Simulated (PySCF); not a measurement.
Compound: 4-methoxyphenol, C7H8O2.
Atom-mapped SMILES: `[CH3:1][O:2][c:3]1[cH:4][cH:5][c:6]([OH:7])[cH:8][cH:9]1` (hydrogens: H10, H11, H12 on C1; H13 on C4; H14 on C5; H15 on O7; H16 on C8; H17 on C9)

Computed with PySCF at wB97X-D/def2-SVPD, non-relativistic, on one gas-phase PBE0-D3(BJ)/def2-SVP geometry that isn't relaxed in the solvent. The solvent is an IEF-PCM continuum (van der Waals radii × 1.2). Only the electrostatic response of the medium enters.

Gas phase at wB97X-D/def2-SVPD: HOMO -7.67 eV, LUMO 1.37 eV, dipole 2.46 D.

Question: What does the continuum do to the energy, the frontier levels and the dipole at wB97X-D/def2-SVPD in chloroform and acetonitrile?

Answer: 
| solvent | ε | E(solvent) − E(gas) (kJ/mol) | polarisation term (kJ/mol) | distortion of the solute (kJ/mol) | HOMO (eV) | LUMO (eV) | dipole (D) |
| --- | --- | --- | --- | --- | --- | --- | --- |
| chloroform | 4.711 | -22.63 | -25.30 | 2.67 | -7.71 | 1.34 | 3.13 |
| acetonitrile | 35.69 | -32.33 | -38.05 | 5.72 | -7.75 | 1.30 | 3.47 |

Polarisation term: ½ Σ q·V over the induced surface charges. Distortion: the rise of the solute's own energy as its density leaves the gas-phase optimum. From chloroform to acetonitrile the lowering changes by a factor 1.43, Onsager's factor (ε − 1)/(2ε + 1) by 1.35 and ε itself by 7.6.

Question: Which radius a makes the point-dipole formula ΔE = −[(ε − 1)/(2ε + 1)]·μ²/a³ give the value in acetonitrile, with the gas-phase dipole?

Answer: μ = 0.967 au and |ΔE| = 0.01231 Eh give a = 1.75 Å; the farthest nucleus lies 3.91 Å from the centroid of the nuclei, so such a sphere wouldn't even hold the nuclei. The formula assumes a rigid point dipole at the centre of a sphere.

Question: How does the static polarisability (wB97X-D/def2-SVPD, frozen core, with the continuum's full static response) change?

Answer: 
```csv
medium,isotropic (au),principal values (au),⟨r²⟩ of the electrons (bohr²)
gas,91.2,"57.2, 94.8, 121.7",1342.0
chloroform,114.7,"71.6, 123.0, 149.4",1340.7
acetonitrile,125.9,"80.8, 136.6, 160.2",1340.2
```

The isotropic value in acetonitrile is 1.38 times the gas-phase one; no cavity-field correction is applied. ⟨r²⟩ is taken about the centre of nuclear charge.

The values belong to the conformer `[CH3:1][O:2][c:3]1[cH:4][cH:5][c:6]([OH:7])[cH:8][cH:9]1`: C1–O2–C3–C4 -179°, H–O7–C6–C5 180°.

The pairwise dispersion term of wB97X-D wasn't added to the energies; at a given geometry it leaves orbitals and properties as they are.

Time and hardware: 3 timed runs behind this (TDDFT wB97X-D/def2-SVPD; inputs of 17 atoms) took 2 to 2.5 min of wall time each, on one thread (processor not recorded).
